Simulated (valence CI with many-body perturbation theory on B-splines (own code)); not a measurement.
# Ds⁷¹⁺ in brief

Calculated by valence CI with perturbative core correlation (CI+MBPT): three valence electrons over a frozen Dirac-Fock core [Kr], radial functions for each j: 7 s, 7 p, 8 d, 6 f, 4 g, 1 h, with the one-electron correlation potential Σ1 (screened to all orders), the two-electron term Σ2, the three-electron term Σ3, Breit, model QED; selected single and double excitations, second order for the rest, scaled by the run's own slope (own B-spline code, finite nucleus).

No measured spectrum was set against this ion. As an estimate, large intervals hold to a few tenths of a per cent, small ones and those within an open d or f shell to about a per cent. Excitations out of the core, of the other parity, are not computed and may begin above about 244 eV (a cautious bound); beyond it only levels of the ground parity were kept, without lifetimes.

Levels are named by their leading jj configuration (3d3/2^4 stands for four electrons in 3d with j = 3/2), which in mixed levels can hold well under half, so a name can repeat and another be missing.

Rates and lifetimes use the calculated energies. Strong lines usually hold to 10 to 20 %, long lifetimes can be off by a factor of two.

(1) What is the ground level?

(2) What is the ionisation energy?

(3) How well does LS coupling describe the low levels?

## Answers

(1) (4d3/2^3) J=3/2, composition 44 % 4d3 2D + 37 % 4d3 4F + 13 % 4d3 2P, g = 0.764.

(2) 5399.1 eV; NIST lists 5400 ± 60 eV (theoretical).

(3) Among the lowest 19 levels the leading LS term, summed over configurations, holds 57 % on average. For single configurations the figures are 57 % in LS and 100 % in jj coupling. Terms mix most in the J = 3/2 level at 1160.8 × 10³ cm⁻¹, where the leading one holds 38 %.

The run behind this took 27 s (wall time) on one thread of Intel Xeon at 2.3 GHz. The host was shared with other jobs, which can slow a run.
